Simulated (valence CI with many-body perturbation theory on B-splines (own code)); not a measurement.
Results of a calculation; reference values are marked as such.
## Hyperfine factors and g values of At LXXIX

Level of theory: relativistic CI+MBPT: five valence electrons over a frozen Dirac-Fock core [He], a basis of 11 s, 11 p, 10 d, 8 f, 5 g, 2 h functions for each j, with the one-electron correlation potential Σ1 (screened to all orders), the two-electron term Σ2, the three-electron term Σ3, Breit, model QED; selected single and double excitations, second order for the rest, scaled by the run's own slope (own B-spline code, finite nucleus).

The last digits are not significant, and no measured levels were compared; by estimate large intervals hold to a few tenths of a per cent, small ones and those within an open d or f shell to about a per cent. Among the levels kept, up to 7900 cm⁻¹ of a level comes from second order outside the variational space, and about a tenth of that is noise between levels of different J, which matters for small intervals.

A/g_I is the dipole constant over the nuclear g factor μ/I (μ in nuclear magnetons, uniformly magnetised nucleus), B/Q the quadrupole constant per barn. Both hold the static response of the core; the bare values leave it out. Large factors of s and p1/2 electrons are usually good to 5 to 10 %; those of open d and f shells near neutrality can be off by tens of per cent, and small factors of p3/2, d and f electrons come from cancelling terms and can be off by a factor of two or in sign, in half-filled shells by more. B is blank for J = 1/2, where it vanishes, and for nearly pure S terms. Energies count from the lowest level.

Levels are named by their leading jj configuration (3d3/2^4 stands for four electrons in 3d with j = 3/2), which in mixed levels can hold well under half, so a name can repeat and another be missing. Letters in brackets count levels of one name in rising energy.

| Level | E (Ry) | g | A/g_I (MHz) | A/g_I bare | B/Q (MHz/b) | B/Q bare |
| --- | --- | --- | --- | --- | --- | --- |
| (2s^2 2p1/2^2 2p3/2) J=3/2 | 0.0 | 1.294 | 1300000 | 1330000 | 2610000 | 2620000 |
| (2s^2 2p1/2 2p3/2^2) J=3/2 | 196.8 | 1.423 | -1460000 | -1420000 | 95100 | 95200 |
| (2s^2 2p1/2 2p3/2^2) J=5/2 | 198.5 | 1.148 | 4090000 | 4100000 | -6240 | -6250 |
| (2s^2 2p1/2 2p3/2^2) J=1/2 | 203.4 | 0.596 | 1.52e+07 | 1.51e+07 |  |  |
| (2s 2p1/2^2 2p3/2^2) J=5/2 | 228.8 | 1.424 | 1.00e+07 | 9950000 | 227000 | 227000 |
| (2s 2p1/2^2 2p3/2^2) J=1/2 | 238.4 | 1.960 | 4.49e+07 | 4.45e+07 |  |  |
| (2s 2p1/2^2 2p3/2^2) J=3/2 | 238.5 | 1.157 | -7440000 | -7310000 | -192000 | -192000 |
| (2s^2 2p3/2^3) J=3/2 | 400.8 | 1.278 | 1330000 | 1350000 | -2720000 | -2720000 |
| (2s 2p1/2 2p3/2^3) J=3/2 [a] | 428.2 | 1.580 | 1.01e+07 | 1.00e+07 | -2080000 | -2080000 |
| (2s 2p1/2 2p3/2^3) J=5/2 | 431.4 | 1.270 | 1.28e+07 | 1.28e+07 | -2890000 | -2890000 |
| (2s 2p1/2 2p3/2^3) J=1/2 | 437.7 | 1.322 | -1.79e+07 | -1.77e+07 |  |  |
| (2s 2p1/2 2p3/2^3) J=3/2 [b] | 438.1 | 0.985 | 139000 | 210000 | -929000 | -931000 |
| (2p1/2^2 2p3/2^3) J=3/2 | 473.4 | 1.286 | 1250000 | 1310000 | -2650000 | -2650000 |
| (2s 2p3/2^4) J=1/2 | 636.3 | 1.889 | 4.52e+07 | 4.48e+07 |  |  |
| (2p1/2 2p3/2^4) J=1/2 | 673.0 | 0.596 | 1.53e+07 | 1.52e+07 |  |  |
| (2s^2 2p1/2^2 3s) J=1/2 | 852.4 | 1.979 | 1.30e+07 | 1.29e+07 |  |  |
| (2s^2 2p1/2^2 3p1/2) J=1/2 | 862.2 | 0.637 | 4550000 | 4540000 |  |  |
| (2s^2 2p1/2^2 3p3/2) J=3/2 | 921.4 | 1.314 | 388000 | 398000 | 811000 | 812000 |
| (2s^2 2p1/2^2 3d3/2) J=3/2 | 929.2 | 0.777 | 225000 | 225000 | 146000 | 147000 |
| (2s^2 2p1/2^2 3d5/2) J=5/2 | 944.4 | 1.182 | 78800 | 78800 | 147000 | 148000 |
| (2s^2 2p1/2 2p3/2 3s) J=3/2 [a] | 1051.0 | 1.642 | 2340000 | 2340000 | 1700000 | 1700000 |
| (2s^2 2p1/2 2p3/2 3s) J=1/2 | 1051.9 | 1.283 | -7220000 | -7120000 |  |  |
| (2s^2 2p1/2 2p3/2 3s) J=5/2 | 1052.4 | 1.289 | 6450000 | 6440000 | 2580000 | 2580000 |
| (2s^2 2p1/2 2p3/2 3s) J=3/2 [b] | 1053.0 | 0.934 | 3730000 | 3760000 | 1490000 | 1490000 |
| (2s^2 2p1/2 2p3/2 3p1/2) J=1/2 | 1060.6 | 1.723 | -4410000 | -4340000 |  |  |
| (2s^2 2p1/2 2p3/2 3p1/2) J=3/2 [a] | 1061.0 | 1.111 | 2930000 | 2940000 | 527000 | 528000 |
| (2s^2 2p1/2 2p3/2 3p1/2) J=5/2 | 1061.9 | 1.024 | 4770000 | 4770000 | 2570000 | 2570000 |
| (2s^2 2p1/2 2p3/2 3p1/2) J=3/2 [b] | 1066.0 | 1.287 | 2030000 | 2050000 | 2620000 | 2620000 |
| (2s 2p1/2^2 2p3/2 3s) J=5/2 | 1079.5 | 1.567 | 1.24e+07 | 1.23e+07 | 2630000 | 2640000 |
| (2s 2p1/2^2 2p3/2 3s) J=3/2 [a] | 1082.1 | 1.399 | 1.38e+07 | 1.37e+07 | 1420000 | 1420000 |
| (2s 2p1/2^2 2p3/2 3s) J=1/2 | 1088.1 | 0.821 | -1.71e+07 | -1.69e+07 |  |  |
| (2s 2p1/2^2 2p3/2 3s) J=3/2 [b] | 1088.9 | 1.362 | -3880000 | -3790000 | 1890000 | 1890000 |
| (2s 2p1/2^2 2p3/2 3p1/2) J=5/2 | 1090.0 | 1.303 | 1.07e+07 | 1.06e+07 | 2590000 | 2600000 |
| (2s 2p1/2^2 2p3/2 3p1/2) J=3/2 [a] | 1090.0 | 1.631 | 1.39e+07 | 1.38e+07 | 1820000 | 1820000 |
| (2s 2p1/2^2 2p3/2 3p1/2) J=1/2 | 1097.8 | 1.258 | -1.44e+07 | -1.41e+07 |  |  |
| (2s 2p1/2^2 2p3/2 3p1/2) J=3/2 [b] | 1097.9 | 0.953 | -5000000 | -4900000 | 1460000 | 1460000 |
| (2s^2 2p1/2 2p3/2 3p3/2) J=5/2 [a] | 1119.0 | 1.398 | -1120000 | -1100000 | 2810000 | 2810000 |
| (2s^2 2p1/2 2p3/2 3p3/2) J=1/2 [a] | 1119.4 | 1.546 | -4000000 | -3960000 |  |  |
| (2s^2 2p1/2 2p3/2 3p3/2) J=3/2 [a] | 1119.8 | 1.099 | 5020000 | 5010000 | -1650000 | -1650000 |
| (2s^2 2p1/2 2p3/2 3p3/2) J=7/2 | 1120.2 | 1.202 | 2920000 | 2930000 | 3410000 | 3420000 |

Run time: the calculation behind this needed 1.9 min (wall time) on one thread of Arm Neoverse V2. The host was shared with other jobs.
